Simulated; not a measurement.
Species: Eu3+. Configuration: [Xe] 4f6. Calculated with a radial shooting solver on a logarithmic mesh with Libxc functionals: scalar-relativistic Kohn-Sham, LDA (Slater exchange, Perdew-Wang correlation), spin-polarised, spherical densities, finite nucleus; open shells are filled with parallel spins first (spin-orbit coupling, left out, can overturn this in heavy ions); Fermi nuclear charge, rms radius 5.1115 fm.

Radial electron density D(r) = 4 pi r^2 rho(r):

```
   r/bohr * D(r) (the largest magnitude, 111, reaches the edge; | marks zero)
 0.001057 | *
 0.001211 |  *
 0.001388 |  *
 0.001603 |   *
 0.001836 |    *
  0.00212 |     *
 0.002429 |       *
 0.002783 |        *
 0.003214 |          *
 0.003683 |             *
 0.004219 |               *
 0.004873 |                  *
 0.005582 |                      *
 0.006396 |                         *
 0.007386 |                             *
 0.008462 |                                *
 0.009773 |                                   *
   0.0112 |                                      *
  0.01283 |                                        *
  0.01481 |                                        *
  0.01697 |                                        *
  0.01945 |                                       *
  0.02246 |                                      *
  0.02573 |                                    *
  0.02948 |                                    *
  0.03404 |                                    *
    0.039 |                                       *
  0.04504 |                                           *
   0.0516 |                                                *
  0.05912 |                                                    *
  0.06828 |                                                      *
  0.07823 |                                                     *
  0.08962 |                                                 *
   0.1035 |                                            *
   0.1186 |                                        *
   0.1369 |                                         *
   0.1569 |                                            *
   0.1798 |                                               *
   0.2076 |                                               *
   0.2378 |                                         *
   0.2725 |                                *
   0.3147 |                       *
   0.3605 |                   *
   0.4131 |                   *
    0.477 |                      *
   0.5465 |                      *
   0.6312 |                    *
   0.7231 |               *
   0.8285 |           *
   0.9568 |       *
    1.096 |     *
    1.256 |    *
     1.45 |   *
    1.662 |  *
    1.904 | *
    2.199 |*
    2.519 |*
    2.909 *
    3.333 *
    3.818 *
     4.41 *
    5.052 *
```

D(r) has 4 maxima, at r = 0.0154, 0.0688, 0.192, 0.529 bohr, and minima at 0.0297, 0.126, 0.381 bohr, inside which lie 1.95, 11.15, 29.31 electrons.

Run time: the run behind this took 0.25 s of wall time on one thread (processor not recorded).
